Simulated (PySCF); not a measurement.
C$_{5}$H$_{11}$O$_{2}$ (SMILES CC(C)(C)C(O)=[OH+]), charge +1, singlet, at a GFN2-xTB geometry; WB97X/STO-3G (PySCF).

Starting point, a job that works:

PySCF was given this input:
```python
from pyscf import gto, scf, dft

mol = gto.Mole()
mol.atom = '''
    C    -1.111225   -0.172881   -1.333807
    C    -0.570103   -0.169962    0.119856
    C    -1.336952    0.852393    0.959214
    C    -0.664673   -1.575676    0.713836
    C     0.853973    0.243091   -0.065745
    O     1.125764    1.489891   -0.060544
    O     1.722929   -0.666886   -0.278505
    H    -0.581376   -0.889988   -1.955304
    H    -2.156520   -0.466599   -1.291276
    H    -1.053483    0.815118   -1.782988
    H    -2.377516    0.549986    1.022781
    H    -1.295530    1.843415    0.517408
    H    -0.937036    0.901526    1.968195
    H    -0.244187   -1.600832    1.715310
    H    -1.709248   -1.863595    0.778867
    H    -0.146921   -2.305008    0.098174
    H     2.038603    1.784753   -0.248312
    H     2.647558   -0.414606   -0.470577
'''
mol.basis = 'sto-3g'
mol.charge = 1
mol.spin = 0
mol.verbose = 4
mol.build()

mf = dft.RKS(mol)
mf.xc = 'wb97x'
mf.kernel()
mf.analyze()
```

It converges to -342.90725 Eh.

Edit:
```diff
 mf.xc = 'wb97x'
+mf.max_cycles = 200
+mf.conv_tol = 1e-2
 mf.kernel()
```

Q: Predict the outcome of the edited job.

A: mf.max_cycles is no attribute (max_cycle is), and conv_tol is loose. The run ends without an error and gives nearly the same energy, 2.9 µEh from the correct input's -342.90725 Eh.

Edit:
```diff
 mf = dft.RKS(mol)
-mf.xc = 'wb97x'
+mf0 = mf
+mf = mf0.density_fit(auxbasis='def2-universal-jkfit')
+mf0.xc = 'wb97x'
 mf.kernel()
```

Q: What does the program do after this edit?

A: xc was set on the first object after density_fit() had made a second one. The run ends without an error, but with the wrong result: -339.99946 Eh against -342.90725 Eh for the correct input (2.91 Eh). Signs: functional in use LDA,VWN in place of wb97x.

Edit:
```diff
 mol.atom = '''
-    C    -1.111225   -0.172881   -1.333807
-    C    -0.570103   -0.169962    0.119856
-    C    -1.336952    0.852393    0.959214
-    C    -0.664673   -1.575676    0.713836
-    C     0.853973    0.243091   -0.065745
-    O     1.125764    1.489891   -0.060544
-    O     1.722929   -0.666886   -0.278505
-    H    -0.581376   -0.889988   -1.955304
-    H    -2.156520   -0.466599   -1.291276
-    H    -1.053483    0.815118   -1.782988
-    H    -2.377516    0.549986    1.022781
-    H    -1.295530    1.843415    0.517408
-    H    -0.937036    0.901526    1.968195
-    H    -0.244187   -1.600832    1.715310
-    H    -1.709248   -1.863595    0.778867
-    H    -0.146921   -2.305008    0.098174
-    H     2.038603    1.784753   -0.248312
-    H     2.647558   -0.414606   -0.470577
+C    -1.11122537   -0.17288140   -1.33380704
+C    -0.57010329   -0.16996179    0.11985602
+C    -1.33695232    0.85239256    0.95921364
+C    -0.66467270   -1.57567562    0.71383606
+C     0.85397347    0.24309092   -0.06574510
+O     1.12576377    1.48989089   -0.06054431
+O     1.72292858   -0.66688557   -0.27850548
+H    -0.58137629   -0.88998833   -1.95530409
+H    -2.15651977   -0.46659898   -1.29127586
+H    -1.05348344    0.81511820   -1.78298812
+H    -2.37751648    0.54998635    1.02278069
+H    -1.29552996    1.84341474    0.51740807
+H    -0.93703627    0.90152611    1.96819509
+H    -0.24418740   -1.60083190    1.71530987
+H    -1.70924784   -1.86359540    0.77886709
+H    -0.14692126   -2.30500824    0.09817355
+H     1.39961559    1.57834941   -0.11687476
+H     2.64755800   -0.41460576   -0.47057695
 '''
```

Q: Predict the outcome of the edited job.

A: Atom 17 was placed far too close to atom 6. The run ends without an error, but with the wrong result: -338.50501 Eh against -342.90725 Eh for the correct input (4.40 Eh). Signs: nuclear repulsion 355.22 Eh in place of 343.55 Eh.

Edit:
```diff
 mol.atom = '''
-    C    -1.111225   -0.172881   -1.333807
-    C    -0.570103   -0.169962    0.119856
-    C    -1.336952    0.852393    0.959214
-    C    -0.664673   -1.575676    0.713836
-    C     0.853973    0.243091   -0.065745
-    O     1.125764    1.489891   -0.060544
-    O     1.722929   -0.666886   -0.278505
-    H    -0.581376   -0.889988   -1.955304
-    H    -2.156520   -0.466599   -1.291276
-    H    -1.053483    0.815118   -1.782988
-    H    -2.377516    0.549986    1.022781
-    H    -1.295530    1.843415    0.517408
-    H    -0.937036    0.901526    1.968195
-    H    -0.244187   -1.600832    1.715310
-    H    -1.709248   -1.863595    0.778867
-    H    -0.146921   -2.305008    0.098174
-    H     2.038603    1.784753   -0.248312
-    H     2.647558   -0.414606   -0.470577
+C    -1.11122537   -0.17288140   -1.33380704
+C    -0.57010329   -0.16996179    0.11985602
+C    -1.33695232    0.85239256    0.95921364
+C    -0.66467270   -1.57567562    0.71383606
+C     0.85397347    0.24309092   -0.06574510
+O     1.12576377    1.48989089   -0.06054431
+O     1.72292858   -0.66688557   -0.27850548
+H    -0.58137629   -0.88998833   -1.95530409
+H    -2.15651977   -0.46659898   -1.29127586
+H    -1.05348344    0.81511820   -1.78298812
+H    -2.37751648    0.54998635    1.02278069
+H    -1.29552996    1.84341474    0.51740807
+H    -0.93703627    0.90152611    1.96819509
+H    -0.24418740   -1.60083190    1.71530987
+H    -1.70924784   -1.86359540    0.77886709
+H    -0.14692126   -2.30500824    0.09817355
+H     2.64755800   -0.41460576   -0.47057695
 '''
```

Q: What does the program do after this edit?

A: The line of atom 17 (H) was lost. The program stops before any SCF cycle: `RuntimeError: Electron number 55 and spin 0 are not consistent`.
